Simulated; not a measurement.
All-electron atom: Hs IV in [Rn] 5f14 6d4 7s1.

Calculated with a radial shooting solver on a logarithmic mesh with Libxc functionals: Dirac Kohn-Sham, LDA (Slater exchange, Perdew-Wang correlation), spin-unpolarised, spherical densities, finite nucleus; open shells are shared between the two j in proportion to 2j + 1; Fermi nuclear charge, rms radius 5.97 fm (estimated from 0.836 A^(1/3) + 0.57 fm).

Energy parts (eV):
total: -1165696.24
kinetic: 1599645.94
electron-nucleus: -3166130.36
Hartree: 417957.77
exchange-correlation: -17169.59

Orbitals (lengths in bohr, moments of r in powers of bohr; r(90%) holds 90 % of the orbital's charge):
orbital  occ.  eigenvalue (eV)  r(90%)  small-component weight
1s1/2       2        -173382.6  0.0199                1.87e-01
2s1/2       2        -34631.49  0.0695                4.58e-02
2p1/2       2        -33692.63  0.0590                4.64e-02
2p3/2       4        -24870.23  0.0759                3.59e-02
3s1/2       2        -9198.925   0.169                1.60e-02
3p1/2       2        -8743.250   0.161                1.61e-02
3p3/2       4        -6628.474   0.193                1.30e-02
3d3/2       4        -5909.481   0.171                1.29e-02
3d5/2       6        -5531.292   0.179                1.22e-02
4s1/2       2        -2587.986   0.351                6.18e-03
4p1/2       2        -2367.880   0.349                6.11e-03
4p3/2       4        -1774.245   0.407                4.91e-03
4d3/2       4        -1428.888   0.405                4.68e-03
4d5/2       6        -1329.321   0.421                4.43e-03
4f5/2       6        -874.5916   0.405                4.08e-03
4f7/2       8        -845.7556   0.412                3.97e-03
5s1/2       2        -665.4372   0.687                2.29e-03
5p1/2       2        -569.1643   0.706                2.18e-03
5p3/2       4        -403.7016   0.826                1.70e-03
5d3/2       4        -263.0209   0.899                1.46e-03
5d5/2       6        -239.1535   0.938                1.36e-03
6s1/2       2        -135.9327    1.45                6.27e-04
6p1/2       2        -103.3931    1.58                5.37e-04
5f5/2       6         -76.8756    1.21                9.15e-04
5f7/2       8         -72.3594    1.24                8.76e-04
6p3/2       4         -72.2484    1.92                3.67e-04
6d3/2     1.6         -35.8675    2.59                2.08e-04
7s1/2       1         -33.7368    3.36                1.21e-04
6d5/2     2.4         -33.3433    2.73                1.86e-04

The highest occupied level is 6d5/2 at -33.343 eV. The electron density at the nucleus is 2.448e+07 e/bohr^3. The density falls to 0.001 e/bohr^3 at r = 3.77 bohr.

The calculation behind this took 0.18 s on one thread (processor not recorded).
